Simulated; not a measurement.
C$_{4}$H$_{14}$O$_{6}$W, SMILES `C[O][W]([OH])([OH])([O]C)([O]C)[O]C`, 25 atoms. Charge 0, multiplicity 1. Correlated methods include outer-core shells of W, which these sets cover unevenly. W takes the def2 core potential. Hardware: A = 11 threads of an AMD EPYC 7R13 on a shared host; B = 11 threads of an AMD EPYC 7R13 on a shared host and a whole NVIDIA H100 80 GB. Correlated methods freeze the cores.

(1) How many basis functions does each run have, and how long does it take? RKS PBE0-D4/def2-SVP energy [A]; RKS ωB97M-V/def2-SVP energy [A]; RKS BHLYP-D4/def2-TZVPP energy [B]; RKS PBE0-D4/def2-QZVPP energy [B]; RKS PBE-D4/def2-TZVPP energy and forces [B]; RKS PBE0-D4/def2-TZVP relaxation (36 steps) [B]; RKS CAM-B3LYP-D4/def2-TZVPP energy [B]; RKS ωB97M-V/def2-QZVPP energy [B]; RHF-MP2/def2-QZVPP energy [B]; RHF-CCSD(T)/def2-TZVPP energy [B]; RHF-CCSD(T)/def2-SVP energy [B]; direct RPA on PBE orbitals/def2-TZVPP energy [B]. (Best estimate.)

Results:

(1) The program gave: Other jobs shared the machine, so times are rough.

```csv
level,job,functions,wall time,peak host memory (GiB)
RKS PBE0-D4/def2-SVP,energy [A],242,2.8 s,1.7
RKS BHLYP-D4/def2-TZVPP,energy [B],562,2.9 s,1.7
RKS CAM-B3LYP-D4/def2-TZVPP,energy [B],562,3.5 s,1.7
RKS PBE-D4/def2-TZVPP,energy and forces [B],562,3.5 s,1.1
direct RPA on PBE orbitals/def2-TZVPP,energy [B],562,5 s,3.4
RKS PBE0-D4/def2-QZVPP,energy [B],1071,5.5 s,1.7
RHF-CCSD(T)/def2-SVP,energy [B],242,5.5 s,1.7
RHF-MP2/def2-QZVPP,energy [B],1071,6.5 s,1.9
RKS ωB97M-V/def2-QZVPP,energy [B],1071,7 s,1.9
RKS ωB97M-V/def2-SVP,energy [A],242,8 s,1.7
RKS PBE0-D4/def2-TZVP,relaxation (36 steps) [B],434,55 s,1.1
RHF-CCSD(T)/def2-TZVPP,energy [B],562,82 s,1.7
```
